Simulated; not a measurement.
Fractional charge and spin in the 6s shell of fermium: the spin-up occupation runs from 0 to 1 and the spin-down occupation from 0 to 1; the fullest corner is Fm2+, [Xe] 4f14 5d10 5f(up 6, down 6) 6p6 6s(up 1, down 1). Method: scalar-relativistic Kohn-Sham, PBE, spin-polarised, spherical densities, finite nucleus; Fermi nuclear charge, rms radius of each element as measured or else 0.836 A^(1/3) + 0.57 fm; computed with a radial shooting solver on a logarithmic mesh with Libxc functionals. Energy (eV) minus the two flat planes that join the four corners (they meet along the diagonal where the two added fractions sum to one electron); zero is where a piecewise linear energy would lie.

\begin{tabular}{lrrrrr}
down \ up & 0 & 0.25 & 0.5 & 0.75 & 1 \\ \hline
0 & 0.000 & -1.399 & -1.858 & -1.388 & 0.000 \\
0.25 & -1.399 & -1.806 & -1.286 & 0.152 & -1.319 \\
0.5 & -1.858 & -1.286 & 0.202 & -1.219 & -1.749 \\
0.75 & -1.388 & 0.152 & -1.219 & -1.699 & -1.304 \\
1 & 0.000 & -1.319 & -1.749 & -1.304 & 0.000 \\
\end{tabular}

Corners above the fullest one (they belong to Fm3+ and the next ion): (up 1, down 0) 81.410 eV, (up 0, down 1) 81.410 eV, (up 0, down 0) 178.07 eV. With half an added electron in each spin the energy lies 0.202 eV from the planes, and with half an added electron in spin up alone -1.858 eV. The planes are only a guide here: the flat-plane condition holds for ground states with one frontier orbital, while this shell lies below other occupied shells, so the corners above the fullest one are inner-hole states and not the ground states of those ions.

Timing: 15 timed runs behind this took 0.32 to 0.34 s of wall time each (median 0.33 s), on one thread (processor not recorded).
